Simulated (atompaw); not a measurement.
## What one change does to a pseudopotential (Ac, PAW (atompaw))

Ac (Z = 89), PAW, made with atompaw 4.2.0.5 (PBEsol, scalar-relativistic). Core [Xe] 4f14 5d10, reference 6s2 6p6 6d1 7s2 7p0. Waves: 6s (bound): rc 2.05 bohr; 7s (bound): rc 3.00 bohr; 6p (bound): rc 3.00 bohr; 7p (bound, empty): rc 3.00 bohr; 6d (bound): rc 3.00 bohr; 6d channel at 1.3 Ry: rc 3.00 bohr; 5f channel at -0.1 Ry: rc 3.00 bohr. Local part: ultrasoft scheme with l = 4 at 0 Ry, radius 2.00 bohr. Core correction: smooth core density matched at 1.90 bohr. Augmentation charge: sinc compensation charge, radius 2.60 bohr; PAW radius 3.00 bohr; waves and projectors: custom polynom2 7 10 vanderbiltortho.

Change: local potential ultrasoft scheme with l = 4 at 0 Ry, radius 2.90 bohr.

Cutoffs: the cutoffs (Ry, on a coarse ladder) from which the occupation-weighted sum of valence levels, in a spherical-Bessel basis at the reference potential, stays within 10 and 1 mRy of its value at 400 Ry; they do not see the model core or the augmentation charge, which bear on the density cutoff.

Problem. What does the change do?

Solution. The potential gets neither clearly harder nor softer (18 Ry and 40 Ry → 18 Ry and 40 Ry); the bound ghost in s disappears. A state that the projectors do not describe sees the local part alone, so a deeper or shallower local part can create or remove a ghost.

```tsv
quantity	base	changed
cutoff, loose	18 Ry	18 Ry
cutoff, tight	40 Ry	40 Ry
bound ghosts	s	none
s: phases at 3.01 bohr within 0.05 rad from the reference energy up to (Ry; the scan ends near 5)	-0.2	0.1
p: phases at 3.01 bohr within 0.05 rad from the reference energy up to (Ry; the scan ends near 5)	0.9	1.6
d: phases at 3.01 bohr within 0.05 rad from the reference energy up to (Ry; the scan ends near 5)	3.1	4.0
f: phases at 3.01 bohr within 0.05 rad from the reference energy up to (Ry; the scan ends near 5)	-0.0	-0.0
lowest overlap eigenvalue by channel	s 0.35, p 0.80, d 0.88, f 1.00	s 0.36, p 0.80, d 0.88, f 1.00
```

 A true bound ghost makes a file unfit for plane-wave use even where its test errors are small: the radial tests pick states by their node count and pass the ghost by. The cutoffs see the waves, projectors and local potential, not the compensation charge or the core.

Of two timed runs behind this, the shorter took 33 s of wall time and the longer 34 s, on one thread (processor not recorded).
